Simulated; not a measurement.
Values are calculated unless marked as measured or tabulated.
Sn3+, 47 electrons, occupied as [Kr] 4d10 5s1. Code: a radial shooting solver on a logarithmic mesh with Libxc functionals. Model: scalar-relativistic Kohn-Sham, SCAN, spin-unpolarised, spherical densities, finite nucleus; meta-GGA in the generalised Kohn-Sham scheme; Fermi nuclear charge, rms radius 4.6519 fm.

Radial electron density D(r) = 4 pi r^2 rho(r):

| r (bohr) | D(r) (e/bohr) |
|---|---|
| 0.004412 | 17.66 |
| 0.005095 | 21.56 |
| 0.005931 | 26.31 |
| 0.00685 | 31.39 |
| 0.007975 | 37.24 |
| 0.00921 | 43.07 |
| 0.01072 | 49.21 |
| 0.01238 | 54.65 |
| 0.01441 | 59.49 |
| 0.01665 | 62.77 |
| 0.01938 | 64.44 |
| 0.02238 | 64.17 |
| 0.02606 | 62.19 |
| 0.03009 | 59.39 |
| 0.03503 | 56.69 |
| 0.04046 | 55.73 |
| 0.0471 | 57.64 |
| 0.05439 | 62.59 |
| 0.06332 | 70.21 |
| 0.07313 | 77.53 |
| 0.08514 | 82.24 |
| 0.09832 | 81.60 |
| 0.1145 | 75.26 |
| 0.1322 | 66.44 |
| 0.1539 | 58.88 |
| 0.1777 | 57.02 |
| 0.2069 | 60.94 |
| 0.2389 | 66.38 |
| 0.2782 | 67.49 |
| 0.3213 | 60.44 |
| 0.374 | 46.13 |
| 0.4319 | 31.88 |
| 0.5028 | 22.35 |
| 0.5807 | 20.23 |
| 0.676 | 22.23 |
| 0.7807 | 23.70 |
| 0.9089 | 21.93 |
| 1.05 | 17.50 |
| 1.222 | 11.93 |
| 1.411 | 7.471 |
| 1.643 | 4.240 |
| 1.897 | 2.370 |
| 2.209 | 1.241 |
| 2.551 | 0.6371 |
| 2.97 | 0.2822 |
| 3.43 | 0.1106 |
| 3.993 | 0.03247 |
| 4.611 | 0.007722 |
| 5.368 | 0.001204 |
| 6.2 | 0.0001422 |

D(r) has 4 maxima, at r = 0.0203, 0.0900, 0.265, 0.787 bohr, and minima at 0.0398, 0.172, 0.571 bohr, inside which lie 1.99, 11.13, 29.00 electrons.

Cost: the run behind this took 0.11 s on one thread of Arm Neoverse V2. The host was shared, so the time is rough.
